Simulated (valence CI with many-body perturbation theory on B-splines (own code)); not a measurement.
**Level structure of Rn80+**

Computed by valence CI with perturbative core correlation (CI+MBPT): four valence electrons over a frozen Dirac-Fock core [He], a basis of 11 s, 11 p, 9 d, 7 f, 5 g, 2 h, 1 i functions for each j, with the one-electron correlation potential Σ1, the two-electron term Σ2, the three-electron term Σ3, Breit, model QED; selected CI, second order for the rest (own B-spline code, finite nucleus).

No measured spectrum was set against this ion. As an estimate, large intervals hold to a few tenths of a per cent, small ones and those within an open d or f shell to about a per cent.

Levels 1 to 45 of 104, with energies above the lowest level, (2s^2 2p1/2^2) J=0. "Leading %" is the weight of the configuration and term that name the level; weights of strongly mixed levels are sums over their largest components and can fall short. In the jj column 3d3/2^4 stands for four electrons in 3d with j = 3/2. Lifetimes count E1, E2, E3, M1 and M2 decay at the calculated energies, and are blank where another channel may lead or the interval is too uncertain; long ones can be off by a factor of two.

```csv
No.,Configuration,Term,J,E (Ry),Leading %,Leading jj,Lifetime
1,2s²2p²,³P,0,0.0,68,2s^2 2p1/2^2 (100 %),
2,2s²2p²,³P,1,210.9,100,2s^2 2p1/2 2p3/2 (100 %),7.18 ps
3,2s²2p²,¹D,2,212.2,66,2s^2 2p1/2 2p3/2 (100 %),698 ps
4,2s2p³,³P°,2,239.7,49,2s 2p1/2^2 2p3/2 (100 %),20.0 ps
5,2s2p³,¹P°,1,247.6,32,2s 2p1/2^2 2p3/2 (100 %),17.2 fs
6,2s²2p²,³P,2,426.0,65,2s^2 2p3/2^2 (99 %),1.92 ps
7,2s²2p²,¹S,0,431.8,67,2s^2 2p3/2^2 (99 %),1.79 ps
8,2s2p³,⁵S°,2,448.2,51,2s 2p1/2 2p3/2^2 (100 %),71.3 fs
9,2s2p³,³D°,3,451.6,100,2s 2p1/2 2p3/2^2 (100 %),75.4 fs
10,2s2p³,³P°,0,457.9,100,2s 2p1/2 2p3/2^2 (100 %),22.3 fs
11,2s2p³,³S°,1,459.9,54,2s 2p1/2 2p3/2^2 (100 %),11.2 fs
12,2s2p³,¹D°,2,460.4,74,2s 2p1/2 2p3/2^2 (100 %),11.5 fs
13,2s2p³,³P°,1,460.8,65,2s 2p1/2 2p3/2^2 (100 %),20.7 fs
14,2p⁴,³P,2,490.8,67,2p1/2^2 2p3/2^2 (99 %),11.8 fs
15,2p⁴,¹S,0,496.7,65,2p1/2^2 2p3/2^2 (99 %),11.0 fs
16,2s2p³,³P°,2,668.7,51,2s 2p3/2^3 (100 %),23.1 fs
17,2s2p³,¹P°,1,676.6,35,2s 2p3/2^3 (100 %),9.44 fs
18,2p⁴,³P,1,703.5,100,2p1/2 2p3/2^3 (100 %),7.62 fs
19,2p⁴,¹D,2,704.8,68,2p1/2 2p3/2^3 (100 %),7.77 fs
20,2p⁴,³P,0,921.4,66,2p3/2^4 (100 %),5.74 fs
21,2s²2p3s,³P°,0,1099.3,100,2s^2 2p1/2 3s (100 %),1.97 fs
22,2s²2p3s,³P°,1,1099.6,67,2s^2 2p1/2 3s (100 %),1.66 fs
23,2s²2p3p,³D,1,1107.6,74,2s^2 2p1/2 3p1/2 (100 %),120 fs
24,2s²2p3p,³P,0,1112.3,67,2s^2 2p1/2 3p1/2 (99 %),70.3 fs
25,2s2p²3s,⁵P,1,1126.0,40,2s 2p1/2^2 3s (100 %),1.97 fs
26,2s2p²3s,³P,0,1129.6,67,2s 2p1/2^2 3s (99 %),2.09 fs
27,2s2p²3p,³P°,1,1135.0,33,2s 2p1/2^2 3p1/2 (100 %),971 as
28,2s2p²3p,³P°,0,1135.2,54,2s 2p1/2^2 3p1/2 (100 %),88.6 fs
29,2s²2p3p,³D,2,1172.0,51,2s^2 2p1/2 3p3/2 (100 %),64.4 fs
30,2s²2p3p,³P,1,1172.1,49,2s^2 2p1/2 3p3/2 (100 %),83.6 fs
31,2s²2p3d,³F°,2,1177.7,75,2s^2 2p1/2 3d3/2 (100 %),2.01 fs
32,2s²2p3d,³D°,1,1179.8,50,2s^2 2p1/2 3d3/2 (100 %),231 as
33,2s²2p3d,³P°,2,1194.3,45,2s^2 2p1/2 3d5/2 (95 %),362 as
34,2s²2p3d,³F°,3,1194.7,45,2s^2 2p1/2 3d5/2 (100 %),351 as
35,2s2p²3p,³P°,2,1199.0,36,2s 2p1/2^2 3p3/2 (95 %),5.92 fs
36,2s2p²3p,³D°,1,1199.4,29,2s 2p1/2^2 3p3/2 (100 %),1.11 fs
37,2s2p²3d,³D,1,1204.6,48,2s 2p1/2^2 3d3/2 (100 %),2.16 fs
38,2s2p²3d,³D,2,1205.0,30,2s 2p1/2^2 3d3/2 (100 %),1.88 fs
39,2s2p²3d,³D,3,1220.8,39,2s 2p1/2^2 3d5/2 (100 %),351 as
40,2s2p²3d,³D,2,1222.3,26,2s 2p1/2^2 3d5/2 (100 %),355 as
41,2s²2p3s,³P°,2,1315.4,99,2s^2 2p3/2 3s (99 %),2.62 fs
42,2s²2p3s,¹P°,1,1316.2,66,2s^2 2p3/2 3s (99 %),1.37 fs
43,2s²2p3p,³P,1,1325.5,50,2s^2 2p3/2 3p1/2 (98 %),58.2 fs
44,2s²2p3p,³D,2,1325.6,48,2s^2 2p3/2 3p1/2 (98 %),64.3 fs
45,2s2p²3s,⁵P,2,1334.5,83,2s 2p1/2 2p3/2 3s (99 %),3.11 fs
```

The ionisation energy to 2s²2p ²P°1/2 of the next ion comes out as 26315 eV (NIST: 26310 ± 150 eV (theoretical)). All 104 levels together are meant to be complete up to 1428.1 Ry.

Cost: the run behind this took 3.4 min (wall time) on one thread of Arm Neoverse V2. The host was shared with other jobs.
